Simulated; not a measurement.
Species: the cation H₂NCO⁺ with one further electron removed (charge 2, multiplicity 2), formula CH2NO.

### Question
How many basis functions does frozen-core CCSD(T)/cc-pVTZ // M06-2X/def2-TZVP use, how many core orbitals are frozen, and how many electrons are correlated?

### Answer
118 basis functions and 3 frozen orbitals, which leaves 15 correlated electrons. Core time is of the order of minutes.
